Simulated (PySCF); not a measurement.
Here is a job for PySCF: ketene with one C–H bond (C1–H4) stretched to 1.6 times its length, run as a spin-restricted singlet.
```python
from pyscf import gto, scf, dft

mol = gto.Mole()
mol.atom = '''
    C    -0.01148162    0.02136311   -1.19190098
    C     0.00092956   -0.00172957    0.09649676
    H     0.00249612    0.94826436   -1.73006124
    H    -0.05093605   -1.42988052   -2.10495474
    O     0.01211961   -0.02255018    1.25813077
'''
mol.basis = '3-21g'
mol.verbose = 4
mol.build()

mf = dft.RKS(mol)
mf.xc = 'b3lyp'
mf.kernel()
```

Give the nuclear repulsion energy at the level B3LYP/3-21G run with PySCF.

57.3035 Eh

What is the computed HOMO energy (B3LYP/3-21G)?

-6.47 eV

What is the computed number of basis functions (B3LYP/3-21G)?

31

What Mulliken (on the basis functions themselves) charges in atom order does B3LYP/3-21G give?

C1 -0.33, C2 0.39, H3 0.24, H4 0.12, O5 -0.42

What is the computed HOMO-LUMO gap (B3LYP/3-21G)?

4.03 eV

Estimate the total energy that B3LYP/3-21G returns for this input.

-151.661480 Ha
